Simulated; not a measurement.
PBE against B3LYP (VWN5) for Cl2H4O2Si2 (SMILES O[Si@H](Cl)[Si@H](O)Cl), multiplicity 1. Each level is taken at its own relaxed geometries (where no basis is named, def2-TZVP; DFT functionals carry a dispersion term only where D3 is named).

The structure compared is the lowest at B3LYP (VWN5) among those that both levels reach and that pass the checks made (modes over 15 cm⁻¹, clear bonding, no singlet with degenerate open orbitals and, where defined, T1 under 0.022 for singlets or 0.03 for open shells and <S²> within 0.1 of the pure value). Its geometry at B3LYP (VWN5):

```xyz
10

O     -1.9580     1.0680    -0.6602
Si    -0.6710     0.9610     0.3504
Cl     0.8306     2.3200    -0.1669
Si     0.3966    -1.1389     0.2058
O      1.9842    -1.0511     0.6075
Cl     0.1365    -1.6938    -1.7927
H     -1.8734     0.6934    -1.5434
H     -1.1681     1.3616     1.6792
H     -0.1668    -2.2266     1.0261
H      2.4894    -0.2935     0.2942
```
Charge 0, spin multiplicity 1.

```json
[
 {"quantity": "O[Si@@H](Cl)[Si@@H](O)Cl (C2) above O[Si@H](Cl)[Si@H](O)Cl (C2) [another conformation, Cl–Si–Si–Cl torsions 50° against 88°] (kcal/mol)", "PBE": "2.7", "B3LYP (VWN5)": "1.7", "PBE − B3LYP (VWN5)": "+1.0"},
 {"quantity": "O[Si@H](Cl)[Si@H](O)Cl (C1) above O[Si@H](Cl)[Si@H](O)Cl (C2) [sorted bond angles differing by up to 9°; O–Si–Si–O torsions 31° against 153°] (kcal/mol)", "PBE": "1.2", "B3LYP (VWN5)": "0.6", "PBE − B3LYP (VWN5)": "+0.6"},
 {"quantity": "O[Si@H](Cl)[Si@H](O)Cl (C1) above O[Si@H](Cl)[Si@H](O)Cl (C2) [another conformation, H–O–Si–Si torsions 52/177° against 41°] (kcal/mol)", "PBE": "1.7", "B3LYP (VWN5)": "1.2", "PBE − B3LYP (VWN5)": "+0.5"},
 {"quantity": "mean Cl–Si bond (Å)", "PBE": "2.095", "B3LYP (VWN5)": "2.090", "PBE − B3LYP (VWN5)": "+0.005"},
 {"quantity": "mean O–H bond (Å)", "PBE": "0.973", "B3LYP (VWN5)": "0.963", "PBE − B3LYP (VWN5)": "+0.010"},
 {"quantity": "mean O–Si bond (Å)", "PBE": "1.653", "B3LYP (VWN5)": "1.640", "PBE − B3LYP (VWN5)": "+0.013"},
 {"quantity": "mean Si–H bond (Å)", "PBE": "1.488", "B3LYP (VWN5)": "1.474", "PBE − B3LYP (VWN5)": "+0.014"},
 {"quantity": "mean Si–Si bond (Å)", "PBE": "2.361", "B3LYP (VWN5)": "2.360", "PBE − B3LYP (VWN5)": "+0.001"},
 {"quantity": "highest mode (cm⁻¹)", "PBE": "3712", "B3LYP (VWN5)": "3834", "PBE − B3LYP (VWN5)": "-122"},
 {"quantity": "harmonic zero-point energy (kcal/mol)", "PBE": "30.87", "B3LYP (VWN5)": "31.74", "PBE − B3LYP (VWN5)": "-0.87"}
]
```

Energy differences are electronic, without zero-point terms. The ab initio and DFT runs are restricted. Only some starts were tried; other isomers or loose complexes may lie lower. Modes are matched by rank, not by symmetry. 

B3LYP (VWN5) is itself an approximate functional, so these are differences between two approximations. Differences are taken before rounding.
Bonds are judged by distance (1.2 times the sum of covalent radii, 1.32 for bridging hydrogen, 1.5 where pieces are held stiffly; atoms across a flat four-ring of two O, N, S or halogen bridges, and doubly bridged s-block atoms, are not joined).
